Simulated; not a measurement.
W(C6H5OMe)2 (C₁₄H₁₆O₂W) was relaxed with PBE-D4 (def2-SVP) in these states: neutral singlet, neutral triplet. The geometries follow in no particular order.

In the def2 sets W takes a core potential; there is no spin–orbit coupling.

A:

Cartesian coordinates in Å:
```
W -0.057 0.061 -0.093
C 1.799 1.386 0.465
O 2.076 2.056 1.622
C 1.348 3.239 1.894
C 2.168 0.007 0.439
C 1.961 -0.778 -0.751
C 1.383 -0.157 -1.901
C 0.901 1.181 -1.839
C 1.063 1.955 -0.629
H 1.613 3.544 2.924
H 0.251 3.055 1.834
H 1.615 4.068 1.199
H 2.641 -0.426 1.332
H 2.302 -1.823 -0.790
H 1.201 -0.755 -2.808
H 0.402 1.631 -2.711
H 0.735 3.004 -0.610
C -1.358 -1.861 0.262
O -1.034 -3.177 0.095
C -0.943 -3.674 -1.228
C -0.983 -1.281 1.511
C -1.320 0.089 1.807
C -2.032 0.854 0.833
C -2.297 0.319 -0.459
C -1.916 -1.038 -0.775
H -0.537 -4.700 -1.153
H -0.255 -3.049 -1.843
H -1.936 -3.722 -1.730
H -0.467 -1.912 2.249
H -1.085 0.515 2.794
H -2.275 1.908 1.041
H -2.792 0.938 -1.225
H -2.172 -1.458 -1.758
```

B:

```
atom   x (Å)   y (Å)   z (Å)
  W1   0.106  -0.467  -0.011
  C2  -1.710   0.180   1.360
  O3  -1.806   1.183   2.278
  C4  -1.249   0.968   3.560
  C5  -1.979   0.553   0.005
  C6  -1.935  -0.453  -1.051
  C7  -1.599  -1.806  -0.733
  C8  -1.250  -2.163   0.610
  C9  -1.306  -1.158   1.675
 H10  -1.380   1.912   4.121
 H11  -0.162   0.729   3.495
 H12  -1.765   0.151   4.112
 H13  -2.195   1.606  -0.218
 H14  -2.147  -0.161  -2.088
 H15  -1.534  -2.558  -1.532
 H16  -0.938  -3.187   0.852
 H17  -1.020  -1.443   2.694
 C18   1.452   0.961  -1.332
 O19   1.098   1.949  -2.201
 C20   0.673   1.575  -3.498
 C21   1.549   1.351   0.041
 C22   1.952   0.375   1.049
 C23   2.228  -0.974   0.665
 C24   2.052  -1.384  -0.696
 C25   1.659  -0.404  -1.713
 H26   0.380   2.509  -4.013
 H27  -0.204   0.890  -3.456
 H28   1.485   1.086  -4.081
 H29   1.294   2.382   0.315
 H30   2.029   0.682   2.101
 H31   2.500  -1.718   1.428
 H32   2.208  -2.430  -0.989
 H33   1.513  -0.737  -2.747
```

Q: Judge from the bond lengths which geometry belongs to which state (an estimate).

A: A is the neutral singlet (W1–C25 2.265 Å, W1–C9 2.265 Å, W1–C23 2.321 Å); B is the neutral triplet (W1–C25 2.305 Å, W1–C9 2.305 Å, W1–C23 2.285 Å).

At PBE0-D4/def2-TZVP a singlet lies 1.45 eV below the neutral triplet.

Of two timed runs behind this (PBE-D4/def2-SVP relaxation; inputs of 33 atoms), the shorter took 24 s of wall time and the longer 64 s, on one NVIDIA H100 GPU, with 2 threads of AMD EPYC 7R13. Launch command: `dft run in.yaml --threads 2 --pin off --events-out ev --progress --plain --max-ram 32768MiB --backend cuda --devices 0, --max-vram 18GiB`. The hosts and some GPUs were shared, so the times are rough. The program was a development build.
